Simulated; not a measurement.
C3H8Ge, SMILES `C1[CH2][GeH2][CH2]1` at its PBE0-D4/def2-TZVP geometry, where that method's forces vanish. Total charge 0; spin multiplicity 1.

```
atom    x (Å)    y (Å)    z (Å)
  C1   0.8294  -0.6600   0.2913
  C2  -0.5922  -1.0603  -0.1691
 Ge3  -0.8909   0.8357  -0.6432
  C4   0.6733   0.8544   0.5658
  H5   1.5325  -0.8083  -0.5332
  H6   1.2084  -1.2366   1.1409
  H7  -0.6513  -1.8397  -0.9273
  H8  -1.2299  -1.3395   0.6724
  H9  -0.5728   1.1883  -2.1097
 H10  -2.1974   1.5382  -0.2236
 H11   1.5400   1.4757   0.3452
 H12   0.3509   1.0521   1.5903
```

(1) For each bond, give half the difference of the two atoms' forces along it (eV/Å; positive pushes the atoms apart) under PBE-D4, r2SCAN-D4, B3LYP-D4, ωB97M-V in def2-TZVPP. (Estimate.)

Results:

(1) Computed: 
```tsv
bond	length (Å)	PBE-D4	r2SCAN-D4	B3LYP-D4	ωB97M-V
C1–C2	1.547	0.03	0.13	0.21	0.19
C1–C4	1.547	0.03	0.13	0.21	0.19
C1–H5	1.094	0.10	-0.06	-0.12	-0.10
C1–H6	1.095	0.10	-0.05	-0.14	-0.15
C2–Ge3	1.977	0.15	0.09	0.27	0.04
C2–H7	1.089	0.06	-0.05	-0.14	-0.09
C2–H8	1.092	0.09	-0.04	-0.12	-0.08
Ge3–C4	1.977	0.15	0.09	0.27	0.04
Ge3–H9	1.541	0.03	-0.07	-0.09	-0.09
Ge3–H10	1.542	0.00	-0.07	-0.12	-0.09
C4–H11	1.089	0.06	-0.05	-0.14	-0.09
C4–H12	1.092	0.09	-0.04	-0.12	-0.08
```

B3LYP here is the variant with VWN-RPA as its local correlation; programs differ in this.

Wall times of runs on this molecule (12 atoms): PBE-D4/def2-TZVPP single point, 3.1 s; PBE0-D4/def2-TZVPP single point, 3.6 s; B3LYP-D4/def2-TZVPP single point, 6 s; r2SCAN-D4/def2-TZVPP single point, 6.5 s; wB97M-V/def2-TZVPP single point, 13 s; PBE0-D4/def2-TZVP relaxation, 29 s. They ran on 4 threads of Arm Neoverse V1. The hosts were shared with other jobs. The program was a development build.
